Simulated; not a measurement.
Basis sets compared for InEt2(nPr) (C₇H₁₇In). Total charge 0; singlet. Geometry PBE-D4/def2-SVP. The program on 4 threads of Arm Neoverse V2 on a shared host; times are rough, and most runs start from earlier orbitals.

Cartesian coordinates in Å:
```
In -0.092 0.312 0.612
C 1.869 0.159 1.638
C 1.743 -0.371 3.073
H 2.336 1.166 1.633
H 2.522 -0.503 1.032
H 2.731 -0.442 3.581
H 1.108 0.283 3.709
H 1.296 -1.388 3.109
C -1.257 2.193 0.746
C -0.744 3.273 -0.216
H -1.203 2.549 1.797
H -2.322 1.956 0.542
H -1.323 4.220 -0.132
H 0.319 3.536 -0.026
H -0.812 2.956 -1.279
C -0.833 -1.386 -0.603
C -0.183 -1.449 -1.994
C -0.684 -2.622 -2.847
H -1.937 -1.297 -0.694
H -0.631 -2.325 -0.042
H 0.924 -1.523 -1.896
H -0.368 -0.501 -2.547
H -1.781 -2.558 -3.005
H -0.199 -2.647 -3.845
H -0.479 -3.593 -2.347
```

In the def2 sets In takes a core potential; there is no spin–orbit coupling.

Binding counts from free atoms (In doublet, C triplet, H doublet) in the same basis, without a counterpoise term.

```tsv
level	functions	energy (Eh)	HOMO (eV)	LUMO (eV)	binding per atom (eV)	wall time
PBE-D4/def2-SVP	209	-466.4872	-5.22	-1.72	3.96	2.7 s
PBE0-D4/def2-SVP	209	-466.5482	-6.35	-0.99	3.93	4.2 s
```

Problem. Estimate the rows for PBE-D4/def2-TZVP, PBE0-D4/def2-TZVP.

Solution. 
| level | functions | energy (Eh) | HOMO (eV) | LUMO (eV) | binding per atom (eV) | wall time |
| --- | --- | --- | --- | --- | --- | --- |
| PBE-D4/def2-TZVP | 369 | -466.7990 | -5.29 | -1.81 | 3.94 | 4.7 s |
| PBE0-D4/def2-TZVP | 369 | -466.8491 | -6.38 | -1.08 | 3.90 | 9 s |
